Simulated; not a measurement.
Valence configurations of Po III. All-electron calculation, Dirac Kohn-Sham, BLYP, spin-unpolarised, spherical densities, point nucleus; open shells fill j = l - 1/2 first. Program: a radial shooting solver on a logarithmic mesh with Libxc functionals. Energies are relative to [Hg] 6p2; eigenvalues in eV.

| valence | E (eV) | e(4f5/2) | e(4f7/2) | e(5d3/2) | e(5d5/2) | e(6p1/2) |
|---|---|---|---|---|---|---|
| [Hg] 6p2 | 0.000 | -192.87 | -186.89 | -52.120 | -48.660 | -22.843 |
| [Xe] 4f13 5d10 6s2 6p3 | 176.98 | -214.52 | -208.37 | -59.631 | -55.832 | -25.031 |
| [Xe] 4f13 5d9 6s2 6p4 | 213.14 | -221.62 | -215.47 | -64.904 | -60.964 | -26.929 |
| [Xe] 4f14 5d9 6s2 6p3 | 30.695 | -199.80 | -193.82 | -57.344 | -53.744 | -24.789 |
| [Xe] 4f13.5 5d10 6s2 6p2.5 | 86.022 | -203.61 | -197.56 | -55.853 | -52.224 | -23.942 |
| [Xe] 4f14 5d10 6p4 | 27.410 | -196.88 | -190.90 | -55.785 | -52.280 | -24.821 |
| [Xe] 4f12 5d10 6s2 6p4 | 374.01 | -236.76 | -230.45 | -67.313 | -63.174 | -27.184 |
| [Xe] 4f14 5d9.5 6s2 6p2.5 | 14.909 | -196.33 | -190.35 | -54.742 | -51.212 | -23.827 |
| [Xe] 4f14 5d8 6s2 6p4 | 64.900 | -206.77 | -200.78 | -62.489 | -58.748 | -26.661 |
| [Xe] 4f14 5d10 6s1 6p3 | 13.528 | -194.90 | -188.92 | -53.986 | -50.503 | -23.856 |

NIST lists [Hg] 6p2 as the ground configuration; this level of theory agrees among the configurations tried. The energies are those of spherical spin-averaged densities, not of single terms.

Cost: 10 timed runs behind this took 0.2 to 0.21 s of wall time each (median 0.21 s), on one thread (processor not recorded).
